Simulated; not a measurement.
A nudged elastic band was laid between two geometries of C2H5BFNO (11 atoms, charge 0, multiplicity 1).

Theory: RKS B3LYP-D4/def2-SVP.

```json
{"movable images": "7", "climbing image": "yes", "spring": "5.0 eV/Å²", "optimiser": "quadratic models (default)", "start path": "through a guess of the saddle point", "force threshold": "0.05 eV/Å", "iteration limit": "60", "end points": "relaxed"}
```

First end point:

```xyz
11
Properties=species:S:1:pos:R:3
F -0.909 1.672 1.081
C -0.235 0.456 1.116
N -0.948 -0.493 0.301
B -0.288 -0.733 -0.905
C 1.067 0.072 -0.765
O 1.020 0.575 0.590
H -0.181 0.183 2.184
H -1.881 -0.765 0.586
H -0.707 -1.401 -1.811
H 1.146 0.911 -1.483
H 1.982 -0.534 -0.872
```

Last end point:

```xyz
11
Properties=species:S:1:pos:R:3
F -0.275 2.226 0.345
C 0.593 1.743 1.252
N -1.086 -1.061 0.566
B -0.385 -0.778 -0.595
C 0.895 0.156 -0.581
O 1.182 0.713 0.754
H -1.906 -1.655 0.586
H -0.827 -0.692 1.476
H -0.733 -1.263 -1.644
H 0.809 0.975 -1.309
H 1.798 -0.423 -0.830
```

(1) Which bonds break or form, and what moves?

(2) Give the energies along the band, and the barrier.

(3) What is the geometry of the highest image?

Answers

(1) Bonds broken: C2–N3, C2–H7. Bonds formed: N3–H7.

(2) The run converged. The highest image is number 4 of 0 to 8, 3.45 eV above the first end and 1.52 eV above the last; the last end lies 1.93 eV above the first. The profile has 2 maxima (images 4, 7) with wells between them (image 5): this band takes more than one step, which may be the mechanism or a detour left from its start path. Neighbouring images differ by up to 1.9 eV, so the band resolves the path poorly. A vibrational analysis at the climbing image gives one clearly imaginary mode, 1204i cm⁻¹: a first-order saddle point. The orbitals stay closed-shell, which can raise the energy where a bond breaks towards radicals; this wasn't checked here.

```tsv
image	path coordinate (Å)	energy (eV)	C2–N3 (Å)	C2–H7 (Å)	N3–H7 (Å)
0	0.00	0.00	1.44	1.10	2.14
1	0.41	0.05	1.45	1.10	2.13
2	0.81	0.90	1.60	1.07	1.96
3	1.22	2.76	1.96	1.07	1.78
4	1.63	3.45	2.24	1.20	1.49
5	4.00	1.96	3.77	3.26	1.02
6	6.37	2.04	3.39	2.90	1.01
7	8.74	2.06	3.41	4.29	1.01
8	11.11	1.93	3.34	4.27	1.01
```

(3) 
```xyz
11
Properties=species:S:1:pos:R:3
F -0.490 1.950 0.777
C 0.133 0.911 1.322
N -1.026 -0.806 0.484
B -0.323 -0.806 -0.693
C 0.982 0.129 -0.736
O 1.178 0.538 0.682
H -0.570 -0.005 1.650
H -1.955 -1.200 0.614
H -0.638 -1.422 -1.688
H 0.859 1.026 -1.365
H 1.916 -0.372 -1.024
```

The run took 20 min on 2 threads of Arm Neoverse N1, with other jobs on the host, peak memory 0.24 GiB.
